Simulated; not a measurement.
The gradient vanishes at this geometry of H4OSi3 (point group C2v).

```xyz
8

O     -0.7409     2.9703     0.1293
Si    -1.0548    -0.7363     0.0127
Si     1.2761    -0.1515    -0.0512
Si    -0.3734     1.4950     0.0630
H     -1.5737    -1.3966     1.2407
H     -1.6599    -1.3160    -1.2167
H      2.0188    -0.3923    -1.3176
H      2.1078    -0.4726     1.1398
```
Charge 0, spin multiplicity 1.

Problem. A frequency calculation with PBE0/def2-TZVP, restricted follows. What does it show?

Solution. First-order saddle, 201i cm⁻¹. Harmonic wavenumbers (cm⁻¹): 201i, 68, 202, 226, 325, 366, 445, 535, 545, 620, 652, 873, 882, 1230, 2200, 2201, 2224, 2230. The lowest imaginary mode moves mainly H5, H6, H7, H8. Stepping along it and relaxing lowers the energy by 4.78 kJ/mol: the bonds are kept (that point against this one: Si–Si 2.33/2.35 against 2.33/2.40 Å; sorted bond angles differing by up to 21°; H–Si–Si–Si torsions 88/104/119° against 106/111°), and the point group is then C2 (minimum). Another start of this set ends 98.9 kJ/mol lower than the final point (bonds 4 H–Si, 2 O–Si, 2 Si–Si; C1).
